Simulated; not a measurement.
Trial structure: AlGaF2, start arrangement: two intended bridges, planar ring.

```xyz
4

Al     0.0000     0.0000    -1.3350
Ga     0.0000     0.0000     1.3350
F      1.3833     0.0000     0.0000
F     -1.3833     0.0000     0.0000
```
Charge 0, spin multiplicity 1.

Question: Does this structure survive relaxation with PBE-D3(BJ)/def2-TZVP, restricted, and what comes out?

Answer: After 6 energy evaluations the energy has fallen by 16.9 kcal/mol and the network of the start is kept, and the end is planar, 4 bonds (1 Al with 2 neighbours, 2 F with 2 neighbours, 1 Ga with 2 neighbours). The end point (C2v): minimum.

Final geometry:
```xyz
4

Al     0.0000     0.0000    -1.4924
Ga     0.0000     0.0000     1.6261
F      1.2289     0.0000    -0.0669
F     -1.2289     0.0000    -0.0669
```

The multiplicity was held at 1; other spin states were not compared, and one may lie lower. Bonds are judged by distance (1.2 times the sum of covalent radii, 1.32 for bridging hydrogen, 1.5 where pieces are held stiffly; atoms across a flat four-ring of two O, N, S or halogen bridges, and doubly bridged s-block atoms, are not joined).

The first relaxation and Hessian took around 40 core-seconds (rough).
